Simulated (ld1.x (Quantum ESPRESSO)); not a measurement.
**Transferability test, TM potential for lawrencium**

ld1.x (Quantum ESPRESSO) 7.5 input, shortened:

```
&input
   title='Lr', zed=103., rel=2, dft='PBESOL', iswitch=3,
   config='[Rn] 5f14 6d0 7s0 7p0', rel_dist='average'
 /
 &inputp
   pseudotype=2, tm=.true., lloc=0,
   nlcc=.true., new_core_ps=.true., rcore=1.60
 /
3
6P  2  1   6.00   0.00  2.20  2.20  0.0
6D  3  2   0.00   0.00  1.85  1.85  0.0
6S  1  0   2.00   0.00  2.00  2.00  0.0
 &test
   configts(1)='6s2 6p6 6d0 7s0 7p0'
 /
```

Open shells are filled in proportion to 2j + 1 (rel_dist='average').

Energies are relative to the spin-unpolarised reference configuration 6s2 6p6 6d0 7s0 7p0; without spin polarisation the order of configurations can differ from experiment.

```tsv
valence configuration	charge	ΔE all-electron (eV)	error AE − PS (meV)
6s2 6p6 6d1 7s2 7p0	0	-41.167	+4666
6s2 6p6 6d1 7s1 7p0	+1	-33.132	+2892
6s2 6p6 6d1 7s0 7p0	+2	-18.963	-73
6s2 6p6 6d1.5 7s1.5 7p0	0	-39.230	+3493
6s2 6p6 6d1 7s1 7p1	0	-36.975	+3144
6s2 6p5 6d1 7s2 7p0	+1	-4.098	+7328
```

(1) What are ΔE and the potential's error for 6s2 6p6 6d1 7s0 7p1?

Levels in the configuration 6s2 6p6 6d1 7s2 7p0:

```csv
level,all-electron (eV),pseudo (eV)
6s j=1/2,-70.507,-67.381
6p j=1/2,-44.275,-41.569
6p j=3/2,-25.850,-23.735
6d j=3/2,-1.742,-0.887
6d j=5/2,-1.110,-0.449
7s j=1/2,-5.225,-6.799
```

Results:

(1) ΔE = -27.882 eV all-electron; the error (AE − PS) is +826 meV.

These tests converged, but a pseudo level misses the all-electron one widely, so the file describes the atom poorly there or has found another state: 6s2 6p6 6d1 7s2 7p0: 6p by 2.1 eV (a node warning on the way); 6s2 6p6 6d1 7s1 7p0: 7s by 2.2 eV; 6s2 6p6 6d1 7s0 7p0: empty 7s by 3.8 eV; 6s2 6p6 6d1.5 7s1.5 7p0: 7s by 1.9 eV; 6s2 6p6 6d1 7s1 7p1: 7s by 1.9 eV; 6s2 6p6 6d1 7s0 7p1: 7p by 2.1 eV; 6s2 6p5 6d1 7s2 7p0: 6p by 2.6 eV. ld1.x printed “convergence not achieved” for 1 of the counted tests; its residual had stalled under 1e-8, short of the target of 1e-14.

Timing: the run behind this needed 2.7 s of wall time on one thread (processor not recorded).
